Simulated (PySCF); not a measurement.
Hf(C5H4Me)F3, C6H7F3Hf (singlet state).
SMILES: `C[c-]12->[Hf+]345([F])([F])([F])<-[cH]([cH]->3[cH]->41)[cH]->52`

Computed, not measured: PySCF, TDDFT B3LYP/def2-SVPD, vertical, gas phase, core orbitals frozen in the response, def2 core potentials past Kr. Geometry: PBE0-D3(BJ)/def2-SVP; no solvent, vibrations or thermal averaging. Spin–orbit coupling is left out.

| state | E (eV) | λ (nm) | ν̃ (cm⁻¹) | f | main configurations (H = HOMO, L = LUMO) |
| --- | --- | --- | --- | --- | --- |
| S1 | 5.44 | 227.8 | 43900 | 0.0033 | H→L (72%), H-1→L+1 (24%) |
| S2 | 5.54 | 224.0 | 44640 | 0.018 | H→L+1 (66%), H-1→L (29%) |
| S3 | 5.72 | 216.7 | 46140 | 0.0010 | H→L+2 (85%), H-1→L (12%) |
| S4 | 5.87 | 211.3 | 47330 | 0.018 | H-1→L+1 (55%), H-1→L+2 (25%), H→L (15%) |
| S5 | 5.94 | 208.7 | 47920 | 0.104 | H-1→L (52%), H→L+1 (26%), H→L+2 (13%) |
| S6 | 6.03 | 205.8 | 48600 | 0.049 | H-1→L+2 (73%), H-1→L+1 (15%) |
| S7 | 6.37 | 194.7 | 51370 | 0.0012 | H→L+3 (98%) |
| S8 | 6.62 | 187.2 | 53410 | 0.0003 | H-1→L+3 (98%) |
| S9 | 6.92 | 179.0 | 55850 | 0.013 | H→L+5 (77%) |
| S10 | 7.13 | 174.0 | 57480 | 0.0053 | H→L+4 (85%) |

Triplets (Tamm–Dancoff): T1 4.78 eV, H→L (95%); T2 4.81 eV, H→L+1 (88%); T3 5.03 eV, H-1→L (88%); T4 5.13 eV, H-1→L+1 (94%).

The lowest singlet comes at 228 nm (525 kJ/mol) in the ultraviolet; it is very weak; its leading configuration is HOMO→LUMO (72%). The strongest level in the table is S5 at 5.94 eV (209 nm, f = 0.104). For S1 the Löwdin share of hafnium is 10% in HOMO and 38% in LUMO; for S5 the Löwdin share of hafnium is at most 13% in HOMO-1 and 38% in LUMO. Weighted by f, the mean energy of these states is 6.00 eV. The listed states span 1.68 eV, and the widest gap between neighbours is 0.34 eV (S6 to S7). Only the lowest 10 singlets were computed, as vertical energies without vibronic structure.

Run time: the TDDFT B3LYP/def2-SVPD run behind this (17 atoms in its input) took 4 min of wall time on one thread of Intel Xeon at 2.5 GHz, with a peak memory of 1.4 GiB. The host was shared with other jobs, which can slow a run.
